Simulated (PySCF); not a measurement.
**How the electrostatic solvation energy scales with the dielectric constant**

System: H₇AlN₂O₂Si, singlet, geometry from GFN2-xTB (such geometries of metal compounds can be far from the true shape). Level: M062X/6-31G (PySCF). Sums are taken with unrounded values, so a last digit can differ.

IEF-PCM at a fixed geometry gives E(solvent) - E(gas) = -11.96 kcal/mol in methanol (ε = 32.613). Other solvents: dichloromethane (ε = 8.93), toluene (ε = 2.3741).

Question: Estimate the other solvents by scaling with f(ε) = (ε - 1)/(2ε + 1) (Onsager, for a dipole).

Answer: f = 0.4774 for methanol; each estimate is -11.96 × f(ε)/0.4774.
| solvent | f(ε) | estimate (kcal/mol) | IEF-PCM run (kcal/mol) |
|---|---|---|---|
| dichloromethane | 0.4205 | -10.54 | -10.42 |
| toluene | 0.2390 | -5.99 | -5.73 |
The scaling leaves out higher multipoles, the cavity's shape and the solute's polarisation. Cavity and dispersion terms are in neither column.
